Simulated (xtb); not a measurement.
xtb input (GFN2-xTB):

```bash
xtb mol.xyz --gfn 2 --sp --chrg -1 --uhf 0
```
mol.xyz:
```
5

C     -1.11056998     0.02553653    -0.04779558
Si     0.64940984    -0.11713465     0.02966460
H     -1.69010245     0.94834355    -0.08800704
H     -1.74251990    -0.86510146    -0.05979506
H      1.00430453     1.40342380     0.01927110
```

Output:

```
           -------------------------------------------------
          |                Calculation Setup                |
           -------------------------------------------------

           -------------------------------------------------
          |                 G F N 2 - x T B                 |
           -------------------------------------------------

        Reference                      10.1021/acs.jctc.8b01176
      * Hamiltonian:
        H0-scaling (s, p, d)           1.850000    2.230000    2.230000
        zeta-weighting                 0.500000
      * Dispersion:
        s8                             2.700000
        a1                             0.520000
        a2                             5.000000
        s9                             5.000000
      * Repulsion:
        kExp                           1.500000    1.000000
        rExp                           1.000000
      * Coulomb:
        alpha                          2.000000
        third order                    shell-resolved
        anisotropic                    true
        a3                             3.000000
        a5                             4.000000
        cn-shift                       1.200000
        cn-exp                         4.000000
        max-rad                        5.000000

          ...................................................
          :                      SETUP                      :
          :.................................................:
          :  # basis functions                  17          :
          :  # atomic orbitals                  16          :
          :  # shells                            8          :
          :  # electrons                        12          :
          :  max. iterations                   250          :
          :  Hamiltonian                  GFN2-xTB          :
          :  restarted?                      false          :
          :  GBSA solvation                  false          :
          :  PC potential                    false          :
          :  electronic temp.          300.0000000     K    :
          :  accuracy                    1.0000000          :
          :  -> integral cutoff          0.2500000E+02      :
          :  -> integral neglect         0.1000000E-07      :
          :  -> SCF convergence          0.1000000E-05 Eh   :
          :  -> wf. convergence          0.1000000E-03 e    :
          :  Broyden damping             0.4000000          :
          :  net charge                         -1          :
          :  unpaired electrons                  0          :
          ...................................................

 iter      E             dE          RMSdq      gap      omega  full diag
   1     -5.3109439 -0.531094E+01  0.973E+00    2.37       0.0  T
   2     -5.3544742 -0.435303E-01  0.124E+01    1.91       1.0  T
   3     -5.4677426 -0.113268E+00  0.799E+00    2.23       1.0  T
   4     -5.4883991 -0.206565E-01  0.437E+00    2.47       1.0  T
   5     -5.4919414 -0.354232E-02  0.495E-01    2.61       1.0  T
   6     -5.4919704 -0.289718E-04  0.220E-01    2.62       1.0  T
   7     -5.4919606  0.979394E-05  0.159E-01    2.62       1.0  T
   8     -5.4919703 -0.966866E-05  0.741E-02    2.63       1.0  T
   9     -5.4919739 -0.368058E-05  0.271E-02    2.63       1.6  T
  10     -5.4919741 -0.140191E-06  0.677E-03    2.62       6.6  T
  11     -5.4919741 -0.820762E-08  0.471E-03    2.63       9.5  T
  12     -5.4919741 -0.129578E-07  0.122E-03    2.63      36.6  T
  13     -5.4919741 -0.942292E-09  0.157E-04    2.63     284.6  T
  14     -5.4919741 -0.209202E-10  0.219E-05    2.63    2039.2  T

   *** convergence criteria satisfied after 14 iterations ***

         #    Occupation            Energy/Eh            Energy/eV
      -------------------------------------------------------------
         1        2.0000           -0.3401741              -9.2566
         2        2.0000           -0.2629656              -7.1557
         3        2.0000           -0.2046343              -5.5684
         4        2.0000           -0.1373643              -3.7379
         5        2.0000           -0.0545308              -1.4839
         6        2.0000           -0.0515672              -1.4032 (HOMO)
         7                          0.0449131               1.2221 (LUMO)
         8                          0.1041209               2.8333
         9                          0.1837736               5.0007
        10                          0.2361386               6.4257
        11                          0.2604385               7.0869
       ...                                ...                  ...
        16                          0.9951354              27.0790
      -------------------------------------------------------------
                  HL-Gap            0.0964803 Eh            2.6254 eV
             Fermi-level           -0.0033271 Eh           -0.0905 eV

 SCC (total)                   0 d,  0 h,  0 min,  0.004 sec
 SCC setup                      ...        0 min,  0.000 sec (  4.408%)
 Dispersion                     ...        0 min,  0.000 sec (  1.216%)
 classical contributions        ...        0 min,  0.000 sec (  0.792%)
 integral evaluation            ...        0 min,  0.001 sec ( 13.473%)
 iterations                     ...        0 min,  0.003 sec ( 59.686%)
 molecular gradient             ...        0 min,  0.001 sec ( 17.276%)
 printout                       ...        0 min,  0.000 sec (  2.686%)

         :::::::::::::::::::::::::::::::::::::::::::::::::::::
         ::                     SUMMARY                     ::
         :::::::::::::::::::::::::::::::::::::::::::::::::::::
         :: total energy              -5.424614602448 Eh    ::
         :: gradient norm              0.015585099087 Eh/a0 ::
         :: HOMO-LUMO gap              2.625362982621 eV    ::
         ::.................................................::
         :: SCC energy                -5.491974084448 Eh    ::
         :: -> isotropic ES            0.141513932163 Eh    ::
         :: -> anisotropic ES         -0.000415510299 Eh    ::
         :: -> anisotropic XC         -0.002491291486 Eh    ::
         :: -> dispersion             -0.003598385228 Eh    ::
         :: repulsion energy           0.067359482001 Eh    ::
         :: add. restraining           0.000000000000 Eh    ::
         :: total charge              -1.000000000000 e     ::
         :::::::::::::::::::::::::::::::::::::::::::::::::::::

           -------------------------------------------------
          |                Property Printout                |
           -------------------------------------------------

    * Orbital Energies and Occupations

         #    Occupation            Energy/Eh            Energy/eV
      -------------------------------------------------------------
         1        2.0000           -0.3401741              -9.2566
         2        2.0000           -0.2629656              -7.1557
         3        2.0000           -0.2046343              -5.5684
         4        2.0000           -0.1373643              -3.7379
         5        2.0000           -0.0545308              -1.4839
         6        2.0000           -0.0515672              -1.4032 (HOMO)
         7                          0.0449131               1.2221 (LUMO)
         8                          0.1041209               2.8333
         9                          0.1837736               5.0007
        10                          0.2361386               6.4257
        11                          0.2604385               7.0869
        12                          0.3096076               8.4249
        13                          0.4345067              11.8235
Note: The following floating-point exceptions are signalling: IEEE_DENORMAL
normal termination of xtb
        14                          0.5308835              14.4461
        15                          0.7258029              19.7501
        16                          0.9951354              27.0790
      -------------------------------------------------------------
                  HL-Gap            0.0964803 Eh            2.6254 eV
             Fermi-level           -0.0033271 Eh           -0.0905 eV

     #   Z          covCN         q      C6AA      α(0)
     1   6 C        2.734    -0.260    35.070     9.696
     2  14 Si       1.757    -0.079   208.780    30.709
     3   1 H        0.924    -0.137     7.055     4.154
     4   1 H        0.924    -0.165     8.477     4.553
     5   1 H        0.871    -0.360    36.371     9.444

 Mol. C6AA /au·bohr⁶  :       1001.697435
 Mol. C8AA /au·bohr⁸  :      37077.362004
 Mol. α(0) /au        :         58.555043

Wiberg/Mayer (AO) data.
largest (>0.10) Wiberg bond orders for each atom

 ---------------------------------------------------------------------------
     #   Z sym  total        # sym  WBO       # sym  WBO       # sym  WBO
 ---------------------------------------------------------------------------
     1   6 C    3.776 --     2 Si   1.794     4 H    0.985     3 H    0.971
     2  14 Si   2.632 --     1 C    1.794     5 H    0.843
     3   1 H    0.981 --     1 C    0.971
     4   1 H    0.973 --     1 C    0.985
     5   1 H    0.871 --     2 Si   0.843
 ---------------------------------------------------------------------------

Topologies differ in total number of bonds
Writing topology from bond orders to xtbtopo.mol

molecular dipole:
                 x           y           z       tot (Debye)
 q only:        0.747      -0.925       0.047
   full:        0.004      -0.085       0.002       0.218
molecular quadrupole (traceless):
                xx          xy          yy          xz          yz          zz
 q only:       -4.031      -2.796      -0.538      -0.320      -0.033       4.569
  q+dip:       -3.381      -1.256       0.173      -0.260      -0.002       3.208
   full:       -4.385       0.399      -0.243      -0.392       0.099       4.628

           -------------------------------------------------
          | TOTAL ENERGY               -5.424614602448 Eh   |
          | GRADIENT NORM               0.015585099087 Eh/α |
          | HOMO-LUMO GAP               2.625362982621 eV   |
           -------------------------------------------------

------------------------------------------------------------------------
------------------------------------------------------------------------
 total:
 SCF:
```
